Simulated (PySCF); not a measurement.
CsI, charge +1, doublet, at a GFN2-xTB geometry (such geometries of metal compounds can be far from the true shape) (a state made from the parent by changing its charge; the spin is typed, not shown lowest) (core potentials on Cs, I).

Here is a job for PySCF.
```python
from pyscf import gto, scf, dft

mol = gto.Mole()
mol.atom = '''
    Cs   -0.00000000   -0.00000000   -1.82880087
    I     0.00000000    0.00000000    1.89781222
'''
mol.basis = 'def2-svpd'
mol.ecp = {'Cs': 'def2-svpd', 'I': 'def2-svpd'}
mol.charge = 1
mol.spin = 1
mol.verbose = 4
mol.build()

mf = dft.UKS(mol)
mf.xc = 'wb97m_v'
mf = mf.density_fit(auxbasis='def2-universal-jkfit')
mf.kernel()
```

**Question.** What <S^2> does DF-WB97M-V/def2-SVPD run with PySCF give?

**Answer.** 0.752

**Question.** Estimate the nuclear repulsion energy that DF-WB97M-V/def2-SVPD returns for this input.

**Answer.** 31.9499 Eh

**Question.** Estimate the number of basis functions that DF-WB97M-V/def2-SVPD returns for this input.

**Answer.** 62

**Question.** What Mulliken (on the basis functions themselves) charges in atom order does DF-WB97M-V/def2-SVPD give?

**Answer.** Cs1 0.99, I2 0.01

**Question.** Give the HOMO energy at the level DF-WB97M-V/def2-SVPD.

**Answer.** -13.83 eV

**Question.** Estimate the total energy that DF-WB97M-V/def2-SVPD returns for this input.

**Answer.** -317.592800 Ha

These values belong to the state on which the SCF converged, which isn't shown to be the lowest.
